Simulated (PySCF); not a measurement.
## How methods differ on the ionisation energy of Fm⁸⁹⁺

Fm⁸⁹⁺ [Ne] 3s1 [3s1/2^1, M_J = 1/2] → Fm⁹⁰⁺ [Ne], as a difference of total energies. Calculation: PySCF 2.14, in an uncontracted even-tempered set (17 s from 41 bohr⁻², ratio 2.4; 15 p from 53 bohr⁻², ratio 2.4; 4 d from 170 bohr⁻², ratio 2.6; 4 f from 250 bohr⁻², ratio 2.6); the two-component X2C-1e Hamiltonian. Correlated levels: 1s2 frozen; the 50 highest virtual spinors dropped. "Screened" scales the spin-orbit matrix elements by Boettger's factors to mimic the two-electron term; Breit and QED terms are absent.

| method | ionisation energy (eV) |
| --- | --- |
| GHF (spin-free) | 15068.9 |
| GMP2 (spin-free) | 15069.9 |
| GHF (screened spin-orbit) | 15064.1 |
| GMP2 (screened spin-orbit) | 15065.1 |

Breit and QED terms and the two-electron picture change are absent.

For comparison: 15000 ± 300 eV (theoretical estimate listed by NIST; NIST Atomic Spectra Database, ionization energies).
